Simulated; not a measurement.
Reactions of `[CH3][GeH]([OH])[SeH]`.

Computed with an electronic-structure code on PBE0-D4/def2-TZVP structures; ΔE is electronic, products minus reactants. CCSD(T)/CBS adds triple-zeta CCSD(T) − MP2 to the extrapolated MP2 energy (def2 sets, frozen cores). This one scheme is used for every species, atoms too. Functionals use def2-TZVPP. Open shells (•) are unrestricted, without spin–orbit coupling. Spin–orbit coupling would lower the free atoms: a little for C, O; clearly for Ge, Se. Elements past krypton have def2 core potentials. For Ge, Se, Te outer-core shells are correlated without core-valence functions, so the limit isn't a true one: a few kJ/mol of doubt a bond, and 10 to 20 or more in all where bonds break to atoms. Scalar relativity is left out up to krypton. Each species was taken in one conformer, which may not be the lowest.

```csv
reaction,MP2/CBS(def2) (kJ/mol),ωB97X-V (kJ/mol)
`[CH3][GeH]([OH])[SeH]` → `[CH2]` (triplet) + `[OH][GeH2][SeH]`,498,487
`[CH3][GeH]([OH])[SeH]` + `BO` → `[CH3][GeH]([OH])[BH]O` + H₂Se,103,92
`[CH3][GeH]([OH])[SeH]` + CH₃OH → `C[O][GeH]([CH3])[SeH]` + H₂O,-4,2
`[CH3][GeH]([OH])[SeH]` + H–F → `[CH3][GeH]([OH])[F]` + H₂Se,0,-21
`[CH3][GeH]([OH])[SeH]` → C• + Ge• + 6 H• + O• + Se•,3359,3317
`[CH3][GeH]([OH])[SeH]` + BH₃ → `[BH2][GeH]([CH3])[OH]` + H₂Se,94,83
`[CH3][GeH]([OH])[SeH]` + H₂ → `[OH][GeH2][SeH]` + CH₄,-15,-27
`[CH3][GeH]([OH])[SeH]` + HCl → `[CH3][GeH]([Cl])[SeH]` + H₂O,-49,-42
`[CH3][GeH]([OH])[SeH]` + H₂Te → `[CH3][GeH]([OH])[TeH]` + H₂Se,-10,-2
`[CH3][GeH]([OH])[SeH]` → `C[Se][GeH2][OH]`,51,47
```

Task: Give the CCSD(T)/CBS values in the same order. (Estimate.)

Result: the program gave: 481, 93, -3, -8, 3329, 84, -22, -45, -6, 50 kJ/mol.

Largest T1 diagnostic: 0.014, for `BO`.

Wall times of runs on species here (2 to 13 atoms): PBE0-D4/def2-TZVPP single point (20 runs), 0.05 to 15 s each on 2 to 4 threads, plus one NVIDIA H100 GPU for one of the runs; PBE0-D4/def2-TZVP relaxation (20 runs), 0.15 s to 3.8 min each on 2 to 4 threads, plus one NVIDIA H100 GPU for one of the runs. They ran on various AMD EPYC and Arm Neoverse processors (where recorded). Some hosts and some GPUs were shared, and the program was a development build.
